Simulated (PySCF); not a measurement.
Someone meant to run R2SCAN/cc-pVDZ (PySCF) on GeO, charge -1, doublet, geometry from GFN2-xTB (a state made from the parent by changing its charge; the spin is typed, not shown lowest) (in this run its highest filled SCF level lies above zero, so its values depend strongly on the basis, on diffuse functions most of all).

PySCF was given this input:
```python
from pyscf import gto, scf, dft

mol = gto.M(
    atom='''
Ge   -0.00000000   -0.00000000   -0.34203869
O     0.00000000    0.00000000    1.36815475
''',
    basis='cc-pvdz',
    spin=1,
    verbose=4,
)

mf = dft.UKS(mol)
mf.xc = 'r2scan'
mf.kernel()
```

The log (banner, timings and long lists left out):

```
Traceback (most recent call last):
  File "input.py", line 3, in <module>
  File "site-packages/pyscf/gto/mole.py", line 119, in M
  File "site-packages/pyscf/gto/mole.py", line 2604, in build
  File "site-packages/pyscf/gto/mole.py", line 2392, in nelec
RuntimeError: Electron number 40 and spin 1 are not consistent
Note mol.spin = 2S = Nalpha - Nbeta, not 2S+1
```

Question: Find the mistake and give the fix.

Answer: The charge was left out. The program stops before any SCF cycle: `RuntimeError: Electron number 40 and spin 1 are not consistent`. Mend: charge=-1.
```diff
     basis='cc-pvdz',
+    charge=-1,
     spin=1,
```
The mended run converges to -2152.13666 Eh.
